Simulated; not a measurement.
Coulomb parameter of the 5d shell of the gold ion Au2+ in the model configuration [Xe] 4f14 5d8 6s1, as a second difference U = [E(n + 0.25) + E(n - 0.25) - 2 E(n)] / (0.25)^2 with all orbitals relaxed. "Bare": the charge of the atom changes with n. "Screened": the 6s shell takes up the change at fixed total charge, which measures U(5d,5d) + U(6s,6s) - 2 U(5d,6s). All-electron calculation, scalar-relativistic Kohn-Sham, PBE, spin-unpolarised, spherical densities, finite nucleus; Fermi nuclear charge, rms radius 5.4371 fm. Program: a radial shooting solver on a logarithmic mesh with Libxc functionals. Estimate both.

Answer. U(bare) = 12.988 eV, U(screened by 6s) = 1.369 eV, against the Slater integral F0(5d,5d) = 16.848 eV with frozen orbitals.

Time and hardware: 5 timed runs behind this needed 0.11 s of wall time each, on one thread (processor not recorded).
